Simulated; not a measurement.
`[NH2][Al]([Cl])[CH2][SiH3]` and `[NH2][Al]([F])[Cl]` differ in one atom or group.

PBE0-D4/def2-TZVP geometries, multiplicity 1. Each molecule was computed in one conformer, which needn't be the lowest.

| property | `[NH2][Al]([Cl])[CH2][SiH3]` |
| --- | --- |
| LUMO energy (PBE0/def2-TZVPP) / eV | -0.26 |
| size of the dipole moment (B3LYP/def2-TZVPP) / D | 1.66 |
| HOMO energy (ωB97M-V/def2-TZVPP) / eV | -10.10 |
| LUMO energy (ωB97M-V/def2-TZVPP) / eV | 1.26 |
| HOMO energy (PBE0/def2-TZVPP) / eV | -7.70 |
| HOMO–LUMO gap (B3LYP/def2-TZVPP) / eV | 6.93 |

(1) Give the same properties after the change, and the shifts. (An estimate is asked.)

Answers

(1) The calculation gave: 
```csv
property,`[NH2][Al]([F])[Cl]`,shift
LUMO energy (PBE0/def2-TZVPP) / eV,-0.62,-0.36
size of the dipole moment (B3LYP/def2-TZVPP) / D,2.44,0.78
HOMO energy (ωB97M-V/def2-TZVPP) / eV,-10.43,-0.33
LUMO energy (ωB97M-V/def2-TZVPP) / eV,0.98,-0.28
HOMO energy (PBE0/def2-TZVPP) / eV,-8.03,-0.33
HOMO–LUMO gap (B3LYP/def2-TZVPP) / eV,6.84,-0.09
```

Dipoles are sizes alone; their direction can turn.

B3LYP here is the variant with VWN-RPA as its local correlation; programs differ in this.

Positive LUMOs are unbound, so they and the gaps depend on the basis.

Wall times of runs on species here (6 to 12 atoms): PBE0-D4/def2-TZVPP single point (2 runs), 2.1 to 4.8 s each on 2 to 4 threads; PBE0-D4/def2-TZVP vibrational analysis, 56 s on 2 threads. The processor was Arm Neoverse V1 (where recorded). Some hosts were shared, so the times are rough. The program was a development build.
